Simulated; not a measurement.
# Energy profile

The step: CH₅InO₂ ([CH3][In]([OH])[OH]) → CH₃InO ([CH3][In][O]) + H₂O (still joined by a long In–O bond); bonds formed: O2–H4; bonds broken: O3–H4; bonds weakened to dative contacts: In1–O2 (atoms numbered as in the saddle structure below).

```tsv
atom	x (Å)	y (Å)	z (Å)
In1	-0.5093	-0.4879	-0.2682
O2	1.3520	-1.2510	0.8858
O3	-0.6315	-2.3377	0.0481
H4	0.6024	-2.0388	0.6816
C5	-0.5794	1.5570	-0.7364
H6	1.5216	-1.1718	1.8276
H7	-1.2609	1.7315	-1.5676
H8	0.4244	1.8835	-1.0066
H9	-0.9193	2.1154	0.1356
```

Electronic energies by CCSD(T) at an estimated basis limit (MP2 extrapolated from triple and quadruple zeta, plus CCSD(T) − MP2 in triple zeta), on PBE0-D4/def2-TZVP structures; CH5InO2, closed shell; no counterpoise correction. Computed with an electronic-structure code (basis: def2-TZVPP and def2-QZVPP); correlated methods freeze the cores. Filled d shells of the heavier atoms are correlated. Core potentials replace the inner electrons of the atoms past krypton. The def2 sets are not built for correlating such inner shells, so the correlated values are less sure here. Extrapolation: Hartree–Fock as exp(−7.88 √X), correlation as X^−2.97.

(1) Give the profile in kcal/mol, counted from the start structure. (To be estimated.)

T1 diagnostic: at most 0.028. The T1 diagnostic is large here, which may signal multireference character or strong orbital relaxation, so CCSD(T) is less sure.

## Answers

(1) The calculation gives:
```csv
point,kcal/mol
start structure,0.00
saddle,38.65
end structure,36.92
"separated: CH3InO (linked as [CH3][In][O]; In1, O3, C5, H7, H8, H9; singlet) + H2O (O2, H4, H6; singlet)",50.87
```

For scale, one of the runs: CCSD(T)/def2-TZVPP, 213 basis functions, launched by `dft run in.yaml --threads 4 --pin off --events-out ev --progress --plain --max-ram 9574MiB`. Hardware: 4 CPU threads of an Intel Xeon Platinum 8488C, shared host. Wall time 61 s; peak host memory 3.5 GiB.
